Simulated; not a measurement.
Reactions of `O=C=N[SiH3]`.

Calculated with an electronic-structure code (gas phase, PBE0-D4/def2-TZVP geometries, no zero-point term in ΔE). CCSD(T)/CBS is the MP2 limit (def2-TZVPP, def2-QZVPP) plus CCSD(T) − MP2 in def2-TZVPP, frozen cores. This one scheme is used for every species, atoms too. Open shells (•) are unrestricted, without spin–orbit coupling. Spin–orbit coupling would lower the free atoms: a little for C, Cl, O, Si. Each species was taken in one conformer, which may not be the lowest.

Order these by ΔE at CCSD(T)/CBS, lowest first. (Best estimate.)
A. `O=C=N[SiH3]` → `N=C=O` + `[SiH2]`
B. `O=C=N[SiH3]` + Cl• → `O=C=N[SiH2]`• + HCl
C. `O=C=N[SiH3]` + `[OH]`• → `O=C=N[SiH2]`• + H₂O
D. `O=C=N[SiH3]` → C• + 3 H• + N• + O• + Si•
E. `O=C=N[SiH3]` → H• + `O=C=N[SiH2]`•
F. `O=C=N[SiH3]` + `O=CNCF` → `O=CNC(F)[SiH3]` + `N=C=O`
G. `O=C=N[SiH3]` → `[N]=C=O`• + `[SiH3]`•
H. `O=C=N[SiH3]` + `CC(N)O` → `CC(O)N[SiH3]` + `N=C=O`

C (-1.25 eV), B (-0.43 eV), H (+0.43 eV), F (+1.16 eV), A (+3.34 eV), E (+4.24 eV), G (+5.24 eV), D (+28.79 eV).

Largest T1 diagnostic: 0.026, for `[N]=C=O`•, so its coupled-cluster energy is less sure.

Wall-clock times of runs on species here (2 to 14 atoms): PBE0-D4/def2-TZVPP single point (13 runs), 0.2 to 3.6 s each; MP2/def2-QZVPP single point (6 runs), 9 to 33 s each. They ran on 2 to 4 threads of various AMD EPYC and Arm Neoverse processors (where recorded). Some hosts were shared with other jobs. The program was a development build.
